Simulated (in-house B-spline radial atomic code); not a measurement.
Settings and results of a run for Th7+. Level of theory: scalar-relativistic (X2C) LDA exchange-only, spin-polarised, spherical fractional occupations, Fermi nucleus of rms radius 5.7848 fm; calculated with an all-electron radial atomic-structure program (B-spline basis).

Command:
```bash
python run_scf.py task.json out
```
Settings (nuclear radius in fm, mass in u):
```
Z                90
configuration    [Xe] 4f14 5d10 6s2 6p3
hamiltonian      x2c
method           lda,
spin_polarised   True
nucleus          fermi
rms_radius       5.7848
atomic_mass      232.03805
speed_of_light   137.035999084
```

Output (hartree, bohr):
```
 radial grid: 67 intervals, B-splines of order 8, outer radius 24.9351 bohr

 iter        energy (Eh)    residual
    1      -26408.786494    1.32e+00
    2      -26418.180216    4.18e-01
    3      -26420.911486    1.06e-01
    4      -26421.067964    3.25e-02
    5      -26421.083619    1.25e-02
    6      -26421.085915    1.43e-03
    7      -26421.085941    6.16e-04
    8      -26421.085947    5.38e-06
    9      -26421.085947    5.70e-07

 total energy                    -26421.08595
 kinetic                           31993.5909
 electron-nucleus                 -67660.3342
 Hartree                            9684.6909
 exchange-correlation               -439.0334

 orbital      occ     eigenvalue          <r>       <r^2>       <1/r>       r_max
 1s up      1.000     -4021.4242    0.0131871 0.000250314     135.216    0.007394
 1s down    1.000     -4021.4181    0.0131871 0.000250314     135.216    0.007394
 2s up      1.000      -747.8427    0.0582752  0.00409604     32.2548     0.04978
 2s down    1.000      -747.8395    0.0582752  0.00409604     32.2547     0.04978
 2p up      3.000      -631.6304    0.0540659  0.00359898     24.0475     0.04159
 2p down    3.000      -631.6257     0.054066  0.00359899     24.0475     0.04159
 3s up      1.000      -189.5839     0.152227   0.0266762     11.4164      0.1415
 3s down    1.000      -189.5801     0.152227   0.0266761     11.4163      0.1415
 3p up      3.000      -156.9467     0.155395   0.0281343     9.27648       0.143
 3p down    3.000      -156.9425     0.155395   0.0281342     9.27646       0.143
 3d up      5.000      -125.4867     0.142159   0.0236363     8.42696       0.117
 3d down    5.000      -125.4829     0.142159   0.0236361     8.42697       0.117
 4s up      1.000       -49.7394     0.331987     0.12458     4.79417      0.3158
 4s down    1.000       -49.7336     0.331978    0.124572     4.79424      0.3158
 4p up      3.000       -38.9847     0.355291    0.143541      4.0295       0.335
 4p down    3.000       -38.9783      0.35527    0.143522     4.02969       0.335
 4d up      5.000       -27.2190     0.370961    0.158532     3.58051      0.3396
 4d down    5.000       -27.2121     0.370922    0.158497     3.58084      0.3396
 5s up      1.000       -13.1417     0.697367    0.543828       2.083      0.6605
 5s down    1.000       -13.1261     0.697091    0.543272     2.08352      0.6605
 5p up      3.000        -9.8200     0.781049    0.684769     1.75276      0.7301
 5p down    3.000        -9.8017     0.779878    0.682354     1.75484      0.7301
 4f up      7.000       -14.8975     0.370449    0.161197     3.21979      0.2961
 4f down    7.000       -14.8904     0.370375    0.161123     3.22027       0.296
 5d up      5.000        -6.0970     0.923945    0.967887     1.43194       0.834
 5d down    5.000        -6.0653      0.91838    0.955118     1.43987      0.8329
 6s up      1.000        -4.3346      1.46887      2.3922    0.917228       1.389
 6s down    1.000        -4.2158      1.45611     2.35435    0.929748       1.376
 6p up      3.000        -3.4136      1.69225     3.17675    0.772171       1.598

 Slater integrals (Eh)
   F0(6s up,6s up)               0.611040
   F0(6s up,6s down)             0.613651
   F0(6s up,6p up)               0.564615
   G1(6s up,6p up)               0.365266
   F0(6s down,6s down)           0.616320
   F0(6s down,6p up)             0.566449
   F0(6p up,6p up)               0.530397
   F2(6p up,6p up)               0.293789
```


One-electron X2C: radii and densities carry no picture-change correction, so inner-shell <1/r> comes out high (for 1s by about 2 % at Z = 33, 5 % at 54, 10 % at 75, 30 % at 118) and <r> low.

Cost: the calculation behind this needed 0.2 s of wall time on one thread (processor not recorded).
